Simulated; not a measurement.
Cl (SMILES [Cl+]), charge +1, triplet.

Here is a job for the program.
Input:
```yaml
crystal:
  periodic: [false, false, false]
  atoms:
    - {symbol: Cl, position_ang: [0.00000000, 0.00000000, 0.00000000]}
basis:
  gaussian:
    orbitals: 6-31G*
    fitting: {mean_field: cc-pVTZ-JKFIT, correlation: cc-pVTZ-RIFIT}
total_charge: 1
magnetization: {spin_polarized: true, initial_magnetization: 2}
correlation: {method: ccsd_t}
```

### Question
Predict the number of basis functions from CCSD(T)/6-31G*.

### Answer
19

### Question
What total energy does CCSD(T)/6-31G* give?

### Answer
-459.1203 Eh

### Question
What SCF-reference <S^2> does CCSD(T)/6-31G* give?

### Answer
2.006

### Question
What is the computed coupled-cluster correlation energy (without the perturbative part) (CCSD(T)/6-31G*)?

### Answer
-0.1042 Eh
